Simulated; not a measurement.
The berkelium ion Bk+, configuration [Rn] 5f10 (not the ground configuration).

Calculated with a radial shooting solver on a logarithmic mesh with Libxc functionals: scalar-relativistic Kohn-Sham, SCAN, spin-unpolarised, spherical densities, finite nucleus; meta-GGA in the generalised Kohn-Sham scheme; Fermi nuclear charge, rms radius 5.82 fm (estimated from 0.836 A^(1/3) + 0.57 fm).

Energy parts (Ry):
part                        energy
total                  -64105.2122
kinetic                 77099.6379
electron-nucleus      -163838.6738
Hartree                 23676.8140
exchange-correlation    -1042.9903

Orbitals (lengths in bohr, moments of r in powers of bohr; <r^-3> diverges for s and p1/2):
| orbital | occ. | eigenvalue (Ry) | <r> | <r^4> | <r^-3> |
|---|---|---|---|---|---|
| 1s | 2 | -9716.348 | 0.01260 | 1.472e-07 | - |
| 2s | 2 | -1857.466 | 0.05282 | 0.00001958 | - |
| 2p | 6 | -1513.115 | 0.04999 | 0.00001888 | 59730 |
| 3s | 2 | -478.1587 | 0.1364 | 0.0006877 | - |
| 3p | 6 | -383.4169 | 0.1419 | 0.0008568 | 14810 |
| 3d | 10 | -307.4762 | 0.1295 | 0.0006686 | 1560 |
| 4s | 2 | -126.2070 | 0.2937 | 0.01350 | - |
| 4p | 6 | -95.22982 | 0.3184 | 0.01924 | 4005 |
| 4d | 10 | -66.18687 | 0.3297 | 0.02387 | 389.4 |
| 4f | 14 | -36.35833 | 0.3215 | 0.02533 | 88.80 |
| 5s | 2 | -28.68968 | 0.6021 | 0.2287 | - |
| 5p | 6 | -18.90366 | 0.6794 | 0.3810 | 996.4 |
| 5d | 10 | -9.12851 | 0.7893 | 0.7559 | 81.00 |
| 5f | 10 | -0.40880 | 1.320 | 16.21 | 8.219 |
| 6s | 2 | -4.15195 | 1.347 | 6.041 | - |
| 6p | 6 | -1.98026 | 1.724 | 17.47 | 136.8 |

The highest occupied level is 5f at -5.562 eV. The density falls to 0.001 e/bohr^3 at r = 3.91 bohr. Summed over all electrons, <r^2> = 62.37 bohr^2, which gives a Langevin (diamagnetic) susceptibility term of -49.4 x 10^-6 cm^3/mol.

Time and hardware: the run behind this took 0.19 s (wall time) on one thread (processor not recorded).
